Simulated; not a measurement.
Reactions of C₂H₄O₂S (`O=C(O)CS`).

Program: an electronic-structure code. Geometries: PBE0-D4/def2-TZVP. ΔE: electronic, gas phase. CCSD(T)/CBS adds triple-zeta CCSD(T) − MP2 to the extrapolated MP2 energy (def2 sets, frozen cores). This one scheme is used for every species, atoms too. Functionals use def2-TZVPP. Open shells (•) are unrestricted, without spin–orbit coupling. Spin–orbit coupling would lower the free atoms: a little for C, O, S. Each species was taken in one conformer, which may not be the lowest.

```tsv
reaction	ωB97M-V (kJ/mol)	CCSD(T)/CBS(def2) (kJ/mol)
`O=C(O)CS` + H₂ → `O=CCS` + H₂O	13	3
`O=C(O)CS` → `O=CC(O)S`	94	91
`O=C(O)CS` + `BN` → `BNCS` + `O=CO`	48	46
`O=C(O)CS` + CH₃OH → `COCS` + `O=CO`	42	44
`O=C(O)CS` + CH₃OH → `COCC(=O)O` + H₂S	20	25
`O=C(O)CS` + `C[SiH3]` → `C[SiH2]C(=O)O` + CH₃SH	-10	-10
`O=C(O)CS` → 2 C• + 4 H• + 2 O• + S•	3608	3585
`O=C(O)CS` → `[CH2]C(=O)O`• + `[SH]`•	307	308
`O=C(O)CS` + H₂O → `O=C(O)O` + CH₃SH	-25	-13
`O=C(O)CS` + propane → `CCCCC(=O)O` + H₂S	-24	-25
```

Largest T1 diagnostic: 0.019, for `[CH2]C(=O)O`•.

Wall-clock times of runs on species here: PBE0-D4/def2-TZVP vibrational analysis (17 runs), 0.15 s to 3 min each. They ran on 2 to 4 threads of various AMD EPYC, Arm Neoverse and Intel Xeon processors (where recorded). Some shared hosts; development build.
